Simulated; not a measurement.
The gradient vanishes at this geometry of GaI2 (point group C2v).

```xyz
3

Ga     1.1891     0.5822     0.4121
I     -0.8386     0.9759    -1.2918
I     -0.3505    -1.5581     0.8797
```
Charge 0, spin multiplicity 4.

Minimum or saddle, according to PBE/def2-TZVP with def2 ECPs, unrestricted as run?

Minimum. Modes (cm⁻¹): 80, 153, 185. At this level the state lies 336.5 kJ/mol above the end found at multiplicity 2. At this point <S²> = 3.75. Spin–orbit coupling is left out, which matters for heavy atoms.
